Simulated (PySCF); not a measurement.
C7H7N3.
Numbering: `[CH3:1][c:2]1[cH:3][cH:4][c:5]2[cH:6][n:7][n:8][n:9]2[cH:10]1`

Structure used (GFN2-xTB), in Å, numbered top down from 1:
```xyz
17
C7H7N3 angstrom
C      2.673   -0.234   -0.198
C      1.193   -0.069   -0.055
C      0.682    0.879    0.873
C     -0.660    1.056    1.032
C     -1.541    0.283    0.259
C     -2.916    0.122    0.084
N     -3.114   -0.814   -0.842
N     -1.986   -1.265   -1.274
N     -1.012   -0.629   -0.636
C      0.321   -0.808   -0.796
H      3.112   -0.528    0.754
H      3.130    0.707   -0.499
H      2.911   -0.991   -0.941
H      1.381    1.459    1.454
H     -1.065    1.770    1.731
H     -3.730    0.621    0.567
H      0.615   -1.548   -1.523
```

Definitions: NICS(0) = −σiso at the ring centroid; NICS(1) = −σiso and NICS(1)zz = −σzz at ±1 Å along the ring normal z. Level: GIAO PBE0/pcSseg-1 (PySCF, non-relativistic, gas phase) on the GFN2-xTB geometry, one conformer.

Ring bond lengths (Å), with Mayer bond orders in brackets: C2–C3 1.422 (1.23), C3–C4 1.362 (1.61), C4–C5 1.404 (1.16), C5–N9 1.384 (0.95), N9–C10 1.354 (1.04), C10–C2 1.362 (1.54); C5–C6 1.396 (1.30), C6–N7 1.331 (1.43), N7–N8 1.290 (1.41), N8–N9 1.326 (1.13), N9–C5 1.384 (0.95).

Give the NICS values of each ring in ppm.

| ring | type | NICS(0) | NICS(1), two faces | NICS(1)zz, two faces | rms pucker (Å) | centre to ring atoms, mean (Å) |
| --- | --- | --- | --- | --- | --- | --- |
| C2–C3–C4–C5–N9–C10 | 6-membered ring with N; formal bonds all aromatic | -7.0 | -8.9 / -8.9 | -21.0 / -21.0 | 0.00 | 1.38 |
| C5–C6–N7–N8–N9 | 5-membered ring with 3 N; formal bonds all aromatic | -15.6 | -15.6 / -15.6 | -40.5 / -40.5 | 0.00 | 1.14 |

What do they say, and how far can they be read as aromaticity?

- C2–C3–C4–C5–N9–C10: mean NICS(1)zz -21.0 ppm, shielded. The ring is flat and has no four-coordinate atom; by the NICS criterion it is aromatic, though in fused rings the probe also feels the neighbouring ring.
- C5–C6–N7–N8–N9: mean NICS(1)zz -40.5 ppm, shielded. For a flat ring without four-coordinate atoms the NICS criterion counts such a value as aromatic, though in fused rings the probe also feels the neighbouring ring.

And the bond-length index? HOMA = 1 − mean of α(R − Ropt)² over the ring bonds, with Krygowski's 1993 parameters (CC: Ropt 1.388 Å, α 257.7 Å⁻²; CN: Ropt 1.334 Å, α 93.52 Å⁻²; NN: Ropt 1.309 Å, α 130.33 Å⁻²).

- C2–C3–C4–C5–N9–C10: HOMA 0.84; the largest term is that of C2–C3, α(R − Ropt)² = 0.29. The geometric and the magnetic index point the same way.
- C5–C6–N7–N8–N9: HOMA 0.93; the largest term is that of N9–C5, α(R − Ropt)² = 0.23. The geometric and the magnetic index point the same way.

List the ring angles and the Hirshfeld charges of the ring atoms.

- C2–C3–C4–C5–N9–C10: C2 119.1° (+0.001 e), C3 121.1° (-0.050 e), C4 118.8° (-0.044 e), C5 118.6° (+0.021 e), N9 122.7° (+0.060 e), C10 119.6° (+0.009 e); sum 720.0° against 720° for a flat convex ring.
- C5–C6–N7–N8–N9: C5 102.7° (+0.021 e), C6 108.3° (-0.051 e), N7 110.4° (-0.137 e), N8 108.3° (-0.102 e), N9 110.3° (+0.060 e); sum 540.0° against 540° for a flat convex ring.

How shielded are the nuclei of the rings and their hydrogens (means over atoms taken as equivalent)?

```csv
atoms,environment,σ isotropic (ppm),"principal values of the symmetric part, first atom (ppm)"
C2,substituted aromatic carbon,57.2,"-37.2, 35.4, 173.3"
C3,aromatic CH carbon,55.6,"-44.6, 45.0, 166.3"
C4,aromatic CH carbon,63.5,"-36.9, 52.9, 174.5"
C5,ring-fusion aromatic carbon,47.2,"-24.6, 17.1, 149.0"
C6,aromatic CH next to a ring nitrogen,58.0,"-14.0, 62.5, 125.6"
N7,pyridine-type nitrogen,-126.4,"-386.3, -182.7, 189.8"
N8,pyridine-type nitrogen,-103.8,"-328.5, -92.0, 109.0"
N9,pyrrole-type nitrogen,-18.5,"-147.6, -44.8, 136.9"
C10,aromatic CH next to a ring nitrogen,59.7,"-23.1, 68.2, 133.9"
H14,aromatic hydrogen,24.43,"20.5, 24.4, 28.4"
H15,aromatic hydrogen,23.75,"19.2, 24.7, 27.3"
H16,aromatic hydrogen,23.57,"19.9, 24.2, 26.6"
H17,aromatic hydrogen,22.96,"17.7, 23.4, 27.8"
```

The PBE0/pcSseg-1 NMR shielding run behind this (17 atoms in its input) needed 2.2 min on one thread (processor not recorded).
